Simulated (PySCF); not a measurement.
PySCF was given this input:
```python
from pyscf import gto, scf, dft

mol = gto.Mole()
mol.atom = '''
    C    -0.933878   -0.065412    0.013184
    O    -0.952587   -1.261701    0.004908
    O    -0.028036    0.834302    0.006372
    C     1.384468    0.450471   -0.017018
    H     1.943523    1.381171   -0.018539
    H     1.612003   -0.142538    0.867617
    H     1.585926   -0.129789   -0.916310
'''
mol.basis = 'pcseg-1'
mol.charge = 0
mol.spin = 1
mol.verbose = 4
mol.build()

mf = dft.UKS(mol)
mf.xc = 'bhandhlyp'
mf.kernel()
```

**Question.** Estimate the Mulliken (on the basis functions themselves) charges in atom order that BHANDHLYP/pcseg-1 run with PySCF returns for this input.

**Answer.** C1 0.44, O2 -0.37, O3 -0.48, C4 0.04, H5 0.13, H6 0.12, H7 0.12

**Question.** What is the computed HOMO energy (BHANDHLYP/pcseg-1)?

**Answer.** -7.95 eV

These values belong to the state on which the SCF converged, which isn't shown to be the lowest.
